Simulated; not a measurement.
Isomers of C2H8Be2 (singlet), relaxed with PBE0-D4/def2-TZVP; total energies from the program at CCSD(T)/def2-TZVPP.

```tsv
isomer	description	energy (Eh)
A	(MeBe-mu-H)2 (C₂H₈Be₂)	-110.31706
B	(HBe-mu-Me)2 (C2H8Be2)	-110.30207
```

Correlated methods freeze 2 core orbitals.

**Question.** Work out the relative energies (1 Eh = 2625.5 kJ/mol) and the Boltzmann populations at 1200 K from electronic energies alone (R = 8.314 J/mol/K).

**Answer.** ΔE: A 0.0, B 39.4 kJ/mol. RT = 9.98 kJ/mol. Factors exp(−ΔE/RT): A 1, B 0.0193; sum 1.019. Populations: A 98.1 %, B 1.9 %. Zero-point energy, vibrational entropy and symmetry numbers are left out and can shift these; an error of 4 kJ/mol changes a ratio by a factor of 1.5. Over the other density-functional and correlated levels in def2 sets, the gap between A and B ranges from 31 to 40 kJ/mol.

Time and hardware: of two timed runs behind this (CCSD(T)/def2-TZVPP single point; inputs of 12 atoms), the shorter took 27 s of wall time and the longer 29 s, on 2 threads of Intel Xeon 6975P-C. The hosts were shared, so the times are rough. The program was a development build.
